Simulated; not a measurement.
All-electron atom: Br3+ in [Ar] 3d9 4s2 4p2 5s1 (not the ground configuration). All-electron calculation, scalar-relativistic Kohn-Sham, BLYP, spin-polarised, spherical densities, finite nucleus; open shells are filled with parallel spins first; Fermi nuclear charge, rms radius 4.1629 fm. Program: a radial shooting solver on a logarithmic mesh with Libxc functionals.

Radial electron density D(r) = 4 pi r^2 rho(r):

r (bohr),D(r) (e/bohr),spin D(r)
0.002508,2.350,0.000574
0.003345,3.868,0.000945
0.004426,6.162,0.00151
0.005857,9.579,0.00236
0.007749,14.42,0.00361
0.01025,20.80,0.00536
0.01368,28.62,0.00786
0.01809,36.25,0.0113
0.02394,41.88,0.0169
0.03168,43.36,0.0274
0.04191,40.33,0.0485
0.0559,36.15,0.0898
0.07397,37.18,0.153
0.09787,45.06,0.227
0.1295,51.60,0.304
0.1727,45.79,0.464
0.2285,32.33,0.908
0.3024,27.89,1.69
0.4001,33.40,2.24
0.5293,31.57,1.82
0.706,18.52,0.988
0.9341,8.196,1.04
1.236,4.745,1.64
1.635,3.069,1.50
2.164,1.384,0.866
2.886,0.6594,0.587
3.818,0.3446,0.341
5.052,0.08157,0.0815
6.685,0.005944,0.00594

D(r) has 3 maxima, at r = 0.0300, 0.134, 0.444 bohr, and minima at 0.0620, 0.286 bohr, inside which lie 2.06, 11.01 electrons.

Run time: the run behind this needed 0.3 s of wall time on one thread of Arm Neoverse N1. The host was shared with other jobs.
